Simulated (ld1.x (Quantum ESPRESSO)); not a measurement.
**Eu: ultrasoft pseudisation with LDA (PZ), scalar-relativistic reference atom.**

| Quantity | Value |
| --- | --- |
| Element | europium |
| Generator | ld1.x (Quantum ESPRESSO) 7.5 |
| Type | ultrasoft |
| Functional | LDA (PZ) |
| Relativity | scalar-relativistic |
| Frozen core | [Kr] 4d10 5s2 |
| Valence charge | 15 |
| Reference configuration | 4f6 5p6 5d1 6s2 6p0 |
| Partial waves | 6s (bound): rcut 2.55, rcutus 3.40 bohr; 6s channel at 2 Ry: rcut 2.55, rcutus 3.40 bohr; 5p (bound): rcut 2.50, rcutus 3.25 bohr; 6p (bound, empty): rcut 2.50, rcutus 3.25 bohr; 5d (bound): rcut 3.05, rcutus 3.45 bohr; 5d channel at 1.7 Ry: rcut 3.05, rcutus 3.45 bohr; 4f (bound): rcut 0.95, rcutus 1.10 bohr; 4f channel at 0.45 Ry: rcut 0.95, rcutus 1.10 bohr |
| Local potential | all-electron potential smoothed inside 1.15 bohr (lloc = -1) |
| Core correction | none |
| Augmentation charge | PSQ, radius 0.70 bohr |

All-electron outer shells of the reference configuration (LDA (PZ), scalar-relativistic, ld1.x):

| shell | level (eV) | outermost node (bohr) | outermost maximum (bohr) |
| --- | --- | --- | --- |
| 4d | -141.45 | 0.27 | 0.57 |
| 5s | -48.35 | 0.67 | 1.21 |
| 5p | -26.73 | 0.72 | 1.38 |
| 4f | -8.57 | – | 0.58 |
| 6s | -4.21 | 1.63 | 3.38 |
| 5d | -2.79 | 0.81 | 2.00 |
| 6p | -1.40 | 1.96 | 4.63 |

(1) Does this generation succeed?

## Answers

(1) No. ld1.x (Quantum ESPRESSO) 7.5 stopped with "chargeps: negative rho": the pseudo-density turned negative during the self-consistent test, most likely because a state had been found with a wrong node count and its wave set to zero before. Before that it printed "Warning: n=1, l=0 expected 0 nodes, found 1".

Run time: the run behind this lasted 0.67 s of wall time on one thread (processor not recorded).
